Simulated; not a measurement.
Ionisation ladder of cerium, from Ce I to Ce VI. Each ion is in the ground configuration listed by NIST, and IE = E(next ion) - E(this ion). All-electron calculation, scalar-relativistic Kohn-Sham, SCAN, spin-polarised, spherical densities, finite nucleus; open shells are filled with parallel spins first (spin-orbit coupling, left out, can overturn this in heavy ions); meta-GGA in the generalised Kohn-Sham scheme; Fermi nuclear charge, rms radius 4.8771 fm. Program: a radial shooting solver on a logarithmic mesh with Libxc functionals.

| species | configuration | E (hartree) | IE, Delta-SCF (eV) | -e(HOMO) (eV) | HOMO | <r> HOMO (bohr) | IE, NIST (eV) | kind | error (eV) |
|---|---|---|---|---|---|---|---|---|---|
| Ce I | [Xe] 4f1 5d1 6s2 | -8861.6186 | 5.548 | 3.458 | 5d up | 2.92 | 5.539 | exp. | +0.009 |
| Ce II | [Xe] 4f1 5d2 | -8861.4147 | 9.803 | 7.621 | 5d up | 2.80 | 10.96 | semi-emp. | -1.153 |
| Ce III | [Xe] 4f2 | -8861.0544 | 20.417 | 12.958 | 4f up | 1.20 | 20.197 | semi-emp. | +0.219 |
| Ce IV | [Xe] 4f1 | -8860.3041 | 37.227 | 28.336 | 4f up | 1.05 | 36.91 | semi-emp. | +0.321 |
| Ce V | [Xe] | -8858.9360 | 66.817 | 60.631 | 5p | 1.64 | 65.6 | semi-emp. | +1.267 |
| Ce VI | [Kr] 4d10 5s2 5p5 | -8856.4806 | 79.385 | 73.101 | 5p down | 1.60 | 78 | semi-emp. | +1.785 |

Reference values: NIST Atomic Spectra Database (exp. = measured, semi-emp. = semi-empirical, theory = theoretical value adopted there). Errors are taken from the NIST values before rounding. The ionisation energy per charge of the ion left behind rises most, in proportion, at Ce V ([Xe]), from 9.307 to 13.363 eV. Against the entries that are not theoretical the mean signed error is -0.7 % and the largest -10.5 %. Open shells are spherical and high-spin; term and fine-structure splittings are not resolved. Spin-orbit splitting is averaged out at the scalar-relativistic level.

Timing: 7 timed runs behind this took 0.19 to 3.4 s of wall time each (median 0.23 s), on one thread (processor not recorded).
